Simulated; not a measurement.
The numbers below are computed, except where a source is named.
All-electron atom: Th V in [Xe] 4f14 5d9.75 6s2 6p6 7s0.25 (fractional occupations, a model configuration). Code: a radial shooting solver on a logarithmic mesh with Libxc functionals. Model: Dirac Kohn-Sham, SOGGA, spin-unpolarised, spherical densities, finite nucleus; open shells fill j = l - 1/2 first; Fermi nuclear charge, rms radius 5.7848 fm.

Normalised radial functions P(r) = r R(r) (large component), r in bohr:

r            5p3/2    6s1/2
0.0006514   0.0012   0.0469
0.001036    0.0029   0.0640
0.001661    0.0069   0.0851
0.002642    0.0158   0.1075
0.004201    0.0353   0.1253
0.006682    0.0754   0.1248
0.01063     0.1500   0.0844
0.0169      0.2644  -0.0141
0.02688     0.3740  -0.1456
0.04275     0.3247  -0.1840
0.06799    -0.0660   0.0239
0.1081     -0.5202   0.2712
0.1734     -0.1011  -0.0336
0.2757      0.7557  -0.3702
0.4385     -0.0574   0.3049
0.6974     -1.3128   0.3598
1.109      -0.8079  -0.7727
1.764      -0.1229  -0.8272
2.806      -0.0034  -0.1951
4.462      0.0000  -0.0088
7.097      0.0000  0.0000

5p3/2: eigenvalue -214.00 eV, 3 radial nodes at r = 0.0642, 0.182, 0.431 bohr, <r> = 0.806 bohr, 90 % of the charge inside 1.15 bohr. 6s1/2: eigenvalue -79.633 eV, 5 radial nodes at r = 0.0160, 0.0656, 0.169, 0.372, 0.815 bohr, <r> = 1.51 bohr, 90 % of the charge inside 2.13 bohr.

Timing: the run behind this took 0.14 s on one thread (processor not recorded).
